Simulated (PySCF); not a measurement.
Question: Write Cartesian coordinates for `C=C(/C=C/C)B(Cl)Cl` as optimised with PBE0-D3(BJ)/def2-SVP.

Answer: 
```
atom  x, y, z in Å
C1     3.2456   -0.0134    1.1034
C2     2.5253    1.1071    0.8670
C3     1.0682    1.0109    0.7220
C4     0.1893    2.0240    0.7613
C5    -1.2881    1.8694    0.6592
B6     3.3389    2.4179    0.6483
Cl7    2.8247    3.6679   -0.4725
Cl8    4.8764    2.6766    1.4614
H9     2.7645   -0.9961    1.1640
H10    4.3297    0.0172    1.2348
H11    0.6737   -0.0094    0.6224
H12    0.5617    3.0478    0.8770
H13   -1.7897    2.2527    1.5641
H14   -1.6890    2.4535   -0.1866
H15   -1.5824    0.8185    0.5223
```

Orientation and origin are arbitrary. Atoms count from 1 in this order. The 4 C–C bonds span 1.342 Å (C3=C4, drawn double) to 1.489 Å (C4–C5, drawn single), a spread of 0.147 Å. B6 (three-coordinate boron) is planar (angles 122.4°, 121.0° and 116.5°, sum 359.9°, 0.03 Å off the plane of its three neighbours). Of the pairs four or more bonds apart, Cl7···H12 is among the closest relative to their van der Waals radii: 2.71 Å, 92 % of the sum of Bondi's values.

Bonds between heavy atoms (Å): C1=C2 1.353, C2–C3 1.467, C3=C4 1.342, C4–C5 1.489, C2–B6 1.558, B6–Cl7 1.756, B6–Cl8 1.758.

The calculation used PySCF, PBE0-D3(BJ)/def2-SVP geometry optimisation, gas phase.

Point group: C1 (no symmetry element, even within 0.4 Å). Whether it is a minimum is left open (no frequencies). One conformer, not necessarily the lowest (C1–C2–C3–C4 165°).

On one thread, Arm Neoverse V1 (aarch64), shared host with 32 logical CPUs at a one-minute load of 32, this took 79 s wall and 0.69 GiB of memory at its peak. That covers the optimisation of the geometry.
